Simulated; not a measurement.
Program: an electronic-structure code.

input.yaml

```yaml
accuracy: low
crystal:
  lattice:
    - [5.727565, 0.0, 0.0]
    - [2.863782, 4.960217, 0.0]
    - [0.0, 0.0, 16.676537]
  atoms:
    - { symbol: Al, position: [0.16666667, 0.16666668, 0.05996452] }
    - { symbol: Al, position: [0.66666667, 0.16666671, 0.05996452] }
    - { symbol: Al, position: [0.1666667, 0.66666668, 0.05996452] }
    - { symbol: Al, position: [0.66666669, 0.66666671, 0.05996452] }
    - { symbol: Al, position: [-0.18761339, 0.29924587, 0.20204054] }
    - { symbol: Al, position: [0.3637629, 0.29877607, 0.18678878] }
    - { symbol: Al, position: [-0.09611781, 0.7760588, 0.19376198] }
    - { symbol: Al, position: [0.33706368, 0.82566096, 0.20000367] }
    - { symbol: Al, position: [0.06928868, -0.08390789, 0.35075137] }
    - { symbol: Al, position: [0.52939087, -0.03234158, 0.33199753] }
    - { symbol: Al, position: [0.02787352, 0.43687968, 0.33069072] }
    - { symbol: Al, position: [0.53879331, 0.43119635, 0.37764669] }
basis:
  ecutwfc: 420.0
kpoints:
  mp_grid: { grid: [2, 2, 1] }
hamiltonian:
  xc: pbe
  dispersion: d3bj
scf:
  occupations: { method: fermi_dirac, width: 0.1 }
  lower_state_search: "off"
  max_iter: 69
md:
  timestep: 2
  n_steps: 25
  ensemble: berendsen
  temperature: 750.0
  initial_velocities: maxwell_boltzmann
  seed: 771372
  nose_hoover: { tau: 200.0, chain_length: 5 }
  constraints: [{ sites: [0, 1, 2, 3] }]
```

Command:

```bash
$ dft run input.yaml --threads 1 --pin off --max-ram 3072MiB --backend cpu --events-out ev --progress --plain --runs-dir out
```

Problem. What happens when this is run?

Solution. The program refused the input.

```
Error: YAML parse error: error: line 34 column 13: unknown variant `berendsen`, expected one of nve, nve_milne, nvt_langevin, nvt_nose_hoover, npt_langevin
  --> <input>:34:13
   |
32 |   timestep: 2
33 |   n_steps: 25
34 |   ensemble: berendsen
   |             ^ unknown variant `berendsen`, expected one of nve, nve_milne, nvt_langevin, nvt_nose_hoover, npt_langevin
35 |   temperature: 750.0
36 |   initial_velocities: maxwell_boltzmann
```

Cost: the PBE-D3(BJ) dynamics run behind this (12 atoms in its input) lasted 0.02 s of wall time on one thread of Arm Neoverse V2. The host was shared with other jobs. The program was a development build.
